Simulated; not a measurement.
Frontier orbitals of C2H4F2Si, SMILES `C=C[SiH](F)F`.

```json
{"atom": "C1", "x (Å)": "-1.060", "y (Å)": "1.113", "z (Å)": "0.067"}
{"atom": "C2", "x (Å)": "0.211", "y (Å)": "0.719", "z (Å)": "0.039"}
{"atom": "Si3", "x (Å)": "0.685", "y (Å)": "-1.056", "z (Å)": "-0.021"}
{"atom": "F4", "x (Å)": "-0.635", "y (Å)": "-1.931", "z (Å)": "-0.154"}
{"atom": "F5", "x (Å)": "1.581", "y (Å)": "-1.342", "z (Å)": "-1.302"}
{"atom": "H6", "x (Å)": "-1.879", "y (Å)": "0.400", "z (Å)": "0.045"}
{"atom": "H7", "x (Å)": "-1.338", "y (Å)": "2.162", "z (Å)": "0.110"}
{"atom": "H8", "x (Å)": "0.993", "y (Å)": "1.475", "z (Å)": "0.064"}
{"atom": "H9", "x (Å)": "1.441", "y (Å)": "-1.540", "z (Å)": "1.151"}
```

Charge 0, multiplicity 1. The geometry is a stationary point of PBE0-D4/def2-TZVP. It is one conformer, not always the lowest. Basis def2-TZVPP.

```
             functional  HOMO (eV)  LUMO (eV)  gap (eV)
                    PBE      -7.46      -2.04      5.42
                   BLYP      -7.28      -1.89      5.39
                   PBE0      -8.61      -1.04      7.57
HSE06 (plane-wave form)      -8.21      -1.43      6.78
                ωB97M-V     -10.87       1.08     11.95
```

Against PBE, PBE0 changes HOMO and LUMO by −1.15 and +1.00 eV, ωB97M-V by −3.41 and +3.12 eV. A gap of 5.42 eV thus becomes 11.95 eV for the same molecule, so an orbital gap means little without its functional. A positive LUMO is unbound and depends on the basis.

Wall times of runs on this molecule (9 atoms): PBE0-D4/def2-TZVPP single point, 4.4 s; B97M-V/def2-TZVPP single point, 14 s; wB97M-V/def2-TZVPP single point, 19 s; PBE0-D4/def2-TZVP relaxation, 66 s; PBE0-D4/def2-TZVP vibrational analysis, 3.5 min. They ran on 2 threads (processor not recorded). The program was a development build.
